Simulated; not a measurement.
`C=N[SiH2]Cl` and `C=N[SiH](C)Cl` differ in one atom or group.

PBE0-D4/def2-TZVP geometries, multiplicity 1. Each molecule was computed in one conformer, which needn't be the lowest.

```tsv
property	`C=N[SiH2]Cl`
HOMO–LUMO gap (PBE0/def2-TZVPP) / eV	6.31
HOMO–LUMO gap (B3LYP/def2-TZVPP) / eV	5.84
HOMO energy (PBE/def2-TZVPP) / eV	-6.20
HOMO energy (B3LYP/def2-TZVPP) / eV	-7.36
HOMO–LUMO gap (PBE/def2-TZVPP) / eV	3.80
HOMO–LUMO gap (ωB97M-V/def2-TZVPP) / eV	10.88
```

(1) What does the change do to each property? (Best estimate.)

Answers

(1) The program gave:
```tsv
property	`C=N[SiH](C)Cl`	shift
HOMO–LUMO gap (PBE0/def2-TZVPP) / eV	6.28	-0.03
HOMO–LUMO gap (B3LYP/def2-TZVPP) / eV	5.81	-0.03
HOMO energy (PBE/def2-TZVPP) / eV	-5.99	0.21
HOMO energy (B3LYP/def2-TZVPP) / eV	-7.18	0.18
HOMO–LUMO gap (PBE/def2-TZVPP) / eV	3.77	-0.03
HOMO–LUMO gap (ωB97M-V/def2-TZVPP) / eV	10.83	-0.05
```

B3LYP here is the variant with VWN-RPA as its local correlation; programs differ in this.

Positive LUMOs are unbound, so they and the gaps depend on the basis.

Wall times of runs on species here (8 to 11 atoms): PBE0-D4/def2-TZVPP single point (2 runs), 2.7 to 3.5 s each on 2 to 4 threads; PBE0-D4/def2-TZVP vibrational analysis, 2 min on 2 threads. They ran on Arm Neoverse V1 or Arm Neoverse V2. The hosts were shared, and the program was a development build.
